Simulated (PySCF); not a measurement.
## How the method moves the HOMO and LUMO of `OB(O)OC(F)(F)F`

Species: CH2BF3O3.
Structure used (PBE0-D3(BJ)/def2-SVP), in Å, numbered top down from 1:
```
atom  x, y, z in Å
O1     0.6485    1.5001   -0.6950
B2     1.0231    0.3475   -0.1108
O3     2.3206    0.1260    0.1739
O4     0.1217   -0.6865    0.2324
C5    -1.2021   -0.5679    0.1980
F6    -1.7664   -1.7402    0.4103
F7    -1.6506    0.2895    1.1155
F8    -1.6321   -0.1116   -0.9956
H9    -0.2738    1.5433   -0.9639
H10    2.4608   -0.7147    0.6199
```

Basis pcSseg-1 throughout (PySCF), one geometry. Isolated species at its PBE0-D3(BJ)/def2-SVP geometry (one conformer only).

Problem. How do the orbital energies, the gap and the dipole change with the method?

Solution. 
```csv
method,kind,HOMO (eV),LUMO (eV),gap (eV),μ (D),SCF cycles
BLYP,GGA,-7.94,0.10,8.04,1.03,14
OPBE,GGA,-8.06,0.39,8.45,0.97,14
B97-D,GGA,-8.14,0.26,8.40,1.01,14
B3LYP,global hybrid,-9.56,0.71,10.27,1.05,13
CAM-B3LYP,range-separated hybrid,-11.36,1.96,13.33,1.08,13
BHandHLYP,global hybrid,-11.59,1.85,13.43,1.09,12
HF,Hartree–Fock,-14.41,4.29,18.70,1.14,10
```

The HOMO spans 6.46 eV, from BLYP down to HF, and the gap runs from 8.04 eV (BLYP) to 18.70 eV (HF). Over the methods BLYP (0 %), OPBE (0 %), B97-D (0 %), B3LYP (20 %), BHandHLYP (50 %), HF (100 %), a straight line through the gap against the share of exact exchange rises by 1.04 eV for each 10 % (correlation coefficient 0.999). The dipole ranges from 0.97 D (OPBE) to 1.14 D (HF). This basis has no diffuse functions.

Wall-clock times with 10 atoms in the input: HF/pcSseg-1 NMR shielding, 5.4 s; BHandHLYP/pcSseg-1 NMR shielding, 11 s; B3LYP/pcSseg-1 NMR shielding, 11 s; BLYP/pcSseg-1 NMR shielding, 14 s; OPBE/pcSseg-1 NMR shielding, 15 s; B97-D/pcSseg-1 NMR shielding, 15 s; CAM-B3LYP/pcSseg-1 NMR shielding, 15 s. They ran on one thread of Arm Neoverse V2. This isn't a like-for-like benchmark. The hosts were shared with other jobs.
